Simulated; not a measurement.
Values are calculated unless marked as measured or tabulated.
All-electron atom: Os II in [Xe] 4f14 5d6 6s1. Code: a radial shooting solver on a logarithmic mesh with Libxc functionals. Model: Dirac Kohn-Sham, XLYP, spin-unpolarised, spherical densities, finite nucleus; open shells fill j = l - 1/2 first; Fermi nuclear charge, rms radius 5.4126 fm.

X-ray form factor f0, the Fourier transform of the density (f0(0) = 75):

sin(theta)/lambda (1/angstrom),f0 (electrons)
0.05,74.050
0.1,71.516
0.15,68.074
0.2,64.317
0.25,60.582
0.3,57.014
0.4,50.554
0.5,45.016
0.6,40.284
0.8,32.626
1,26.745
1.25,21.463
1.5,18.052
2,14.239

The run behind this took 0.17 s of wall time on one thread (processor not recorded).
